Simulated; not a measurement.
One start relaxed at several levels (unnamed code in def2-TZVP with def2 ECPs; PBE unrestricted, r2SCAN unrestricted, B3LYP (VWN5) unrestricted, PBE0 unrestricted): [SnI3]+, multiplicity 1.

```xyz
4

Sn    -0.0003     0.0240    -0.0258
I      2.5428    -0.4795    -0.7593
I     -1.0054    -1.2176     2.1848
I     -1.5371     1.6731    -1.3997
```
Charge +1, spin multiplicity 1.

Bonds are judged by distance (1.2 times the sum of covalent radii, 1.32 for bridging hydrogen, 1.5 where pieces are held stiffly; atoms across a flat four-ring of two O, N, S or halogen bridges, and doubly bridged s-block atoms, are not joined).

| level | first stationary point | lowering from it (kcal/mol) | final structure | point group | I–Sn bonds (Å) | lowest mode (cm⁻¹) | rough cost (core-s, shared machine) |
|---|---|---|---|---|---|---|---|
| PBE | minimum | 0.0 | same bonds, trigonal planar | D3h | 2.623 | 49 | 200 |
| r2SCAN | minimum | 0.0 | same bonds, trigonal planar | D3h | 2.597 | 52 | 400 |
| B3LYP (VWN5) | minimum | 0.0 | same bonds, trigonal planar | D3h | 2.625 | 51 | 600 |
| PBE0 | minimum | 0.0 | same bonds, trigonal planar | D3h | 2.591 | 52 | 600 |

No other multiplicity that converged ends lower. At the end point <S²> = 0.00. Spin–orbit coupling is left out, which matters for heavy atoms.
